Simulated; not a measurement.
Reactions of CH₄B₂O₂ (`BOB1CO1`).

Gas-phase electronic energies from the program, PBE0-D4/def2-TZVP geometries. CBS: MP2 limit from def2 TZ/QZ plus the TZ coupled-cluster correction, frozen cores. This one scheme is used for every species, atoms too. DFT in def2-TZVPP. B3LYP here is the variant with VWN-RPA as its local correlation; programs differ in this. No spin–orbit coupling; open shells (•) take unrestricted orbitals. Spin–orbit coupling would lower the free atoms: a little for B, C, O. Elements past krypton have def2 core potentials. For In outer-core shells are correlated without core-valence functions, so the limit isn't a true one: a few kJ/mol of doubt a bond, and 10 to 20 or more in all where bonds break to atoms. Each species was taken in one conformer, which may not be the lowest.

| reaction | HF/CBS(def2) (eV) | PBE0-D4 (eV) | MP2/CBS(def2) (eV) | B3LYP-D4 (eV) |
| --- | --- | --- | --- | --- |
| `BOB1CO1` → 2 B• + C• + 4 H• + 2 O• | 29.23 | 39.60 | 40.51 | 39.50 |
| `BOB1CO1` + `[InH3]` → `[InH2][B]1CO1` + `BO` | 1.11 | 0.76 | 0.73 | 0.86 |
| `BOB1CO1` + NH₃ → `NB1CO1` + `BO` | -0.05 | -0.23 | -0.15 | -0.17 |
| `BOB1CO1` + `[AlH2][CH2][InH2]` → `[InH2][B]1CO1` + `BO[CH2][AlH2]` | 2.16 | 1.94 | 2.18 | 1.96 |
| `BOB1CO1` + `COCO` → `BCOCO` + `OB1CO1` | 1.35 | 1.11 | 1.21 | 1.21 |
| `BOB1CO1` + `CCN[SiH3]` → `BN([SiH3])CC` + `OB1CO1` | -0.01 | -0.34 | -0.33 | -0.28 |
| `BOB1CO1` + `OCCO` → `BOCCO` + `OB1CO1` | -0.17 | -0.26 | -0.24 | -0.26 |

(1) Give the CCSD(T)/CBS values in the same order. (Best estimate.)

Largest T1 diagnostic: 0.016, for `[InH2][B]1CO1`.

## Answers

(1) Computed: 39.24, 0.75, -0.13, 2.06, 1.20, -0.31, -0.24 eV.

Wall times of runs on species here (4 to 15 atoms): PBE0-D4/def2-TZVPP single point (15 runs), 0.46 to 10 s each; PBE0-D4/def2-TZVP vibrational analysis (11 runs), 7.5 s to 7.2 min each. They ran on 2 to 4 threads of various AMD EPYC, Arm Neoverse and Intel Xeon processors (where recorded). Some hosts were shared, and the program was a development build.
